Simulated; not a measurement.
CH4F2NSi, SMILES `[CH2][Si](N)(F)F` radical. The species carries charge 0 and has multiplicity 2. All single points use the PBE0-D4/def2-TZVP geometry. It is one conformer, not always the lowest.

```xyz
9

C    -0.053    0.733   -1.364
Si    0.518   -0.138    0.132
N    -0.743   -0.436    1.214
F     1.296   -1.439   -0.360
F     1.608    0.681    0.951
H    -0.789    1.530   -1.326
H     0.342    0.514   -2.350
H    -1.616   -0.834    0.912
H    -0.564   -0.611    2.189
```

What is the dipole moment at r2SCAN/def2-TZVPP? (An estimate is asked.)

The program gave: 2.49 D, with components (-2.49, 0.02, -0.08) D in this frame, pointing from negative to positive charge.

And with PBE, B3LYP, ωB97M-V? (Estimate.)

The program gave: PBE 2.45 D, B3LYP 2.52 D, ωB97M-V 2.51 D.

Give the Mulliken charges with r2SCAN, ωB97M-V, PBE in def2-TZVPP. (Best estimate.)

The program gave:
```csv
atom,r2SCAN,ωB97M-V,PBE
C1,-0.34,-0.41,-0.32
Si2,0.89,0.86,0.72
N3,-0.45,-0.36,-0.39
F4,-0.32,-0.31,-0.28
F5,-0.32,-0.31,-0.28
H6,0.11,0.15,0.12
H7,0.11,0.15,0.12
H8,0.16,0.12,0.15
H9,0.17,0.13,0.16
```

B3LYP here is the variant with VWN-RPA as its local correlation; programs differ in this.

Wall-clock times of runs on this molecule (9 atoms): PBE0-D4/def2-TZVPP single point, 2.5 s; B97M-V/def2-TZVPP single point, 4.7 s; wB97M-V/def2-TZVPP single point, 7 s; PBE0-D4/def2-TZVP relaxation, 25 s; PBE0-D4/def2-TZVP vibrational analysis, 77 s. They ran on 4 threads (processor not recorded). The program was a development build.
